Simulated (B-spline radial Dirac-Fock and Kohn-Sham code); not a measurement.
## Magnetic form factor of the 5f shell of Md¹²⁺

System: mendelevium as Md¹²⁺ in the configuration 1s2 2s2 2p6 3s2 3p6 3d10 4s2 4p6 4d10 4f14 5s2 5p6 5d10 5f7 6s2 6p2.

Input of the calculation (task.json; shells as n, l, electrons):

```json
{"items": [{
  "Z": 101,
  "q": 12,
  "cfg": [[1, 0, 2], [2, 0, 2], [2, 1, 6], [3, 0, 2], [3, 1, 6], [3, 2, 10], [4, 0, 2], [4, 1, 6], [4, 2, 10], [4, 3, 14], [5, 0, 2], [5, 1, 6], [5, 2, 10], [5, 3, 7], [6, 0, 2], [6, 1, 2]],
  "A": 258,
  "rrms": 5.8921,
  "do": ["scatter"],
  "s": [0.0, 0.05, 0.1, 0.15, 0.2, 0.25, 0.3, 0.35, 0.4, 0.45, 0.5, 0.6, 0.7, 0.8, 0.9, 1.0, 1.1, 1.2, 1.4, 1.6, 1.8, 2.0, 2.5, 3.0, 3.5, 4.0, 5.0, 6.0],
  "pz": [0, 0.1, 0.2, 0.3, 0.4, 0.5, 0.6, 0.8, 1.0, 1.2, 1.4, 1.6, 1.8, 2.0, 2.5, 3.0, 4.0, 5.0, 7.0, 10.0, 15.0, 20.0, 30.0, 40.0, 60.0, 100.0],
  "hv_scatter": [1000, 5000, 8047.8, 10000, 17479.3, 20000, 30000, 100000]
}]}
```

Run with: `python xray_run.py task.json out`

The computed values come from a radial finite-basis atomic code: Dirac-Fock orbitals of the configuration average with a finite nucleus. ⟨j_K⟩ is the integral of the 5f radial density with the spherical Bessel function j_K(4πsr), s = sin θ/λ.

```
s (Å⁻¹)     ⟨j0⟩     ⟨j2⟩    ⟨j4⟩    ⟨j6⟩
      0   1.0000   0.0000  0.0000  0.0000
   0.05   0.9843   0.0063  0.0000  0.0000
    0.1   0.9386   0.0242  0.0002  0.0000
   0.15   0.8669   0.0517  0.0011  0.0000
    0.2   0.7749   0.0855  0.0033  0.0001
   0.25   0.6699   0.1217  0.0073  0.0003
    0.3   0.5590   0.1566  0.0137  0.0007
   0.35   0.4490   0.1870  0.0226  0.0017
    0.4   0.3458   0.2105  0.0337  0.0032
   0.45   0.2533   0.2258  0.0465  0.0056
    0.5   0.1741   0.2323  0.0603  0.0090
    0.6   0.0592   0.2216  0.0875  0.0186
    0.7  -0.0028   0.1881  0.1088  0.0314
    0.8  -0.0256   0.1440  0.1205  0.0455
    0.9  -0.0242   0.0996  0.1218  0.0587
      1  -0.0113   0.0613  0.1144  0.0689
    1.1   0.0047   0.0321  0.1009  0.0753
    1.2   0.0190   0.0122  0.0841  0.0776
    1.4   0.0353  -0.0050  0.0500  0.0715
    1.6   0.0365  -0.0039  0.0234  0.0569
```

Radial moments of the shell: ⟨r²⟩ = 0.8575, ⟨r⁴⟩ = 1.153, ⟨r⁶⟩ = 2.247 in powers of bohr.
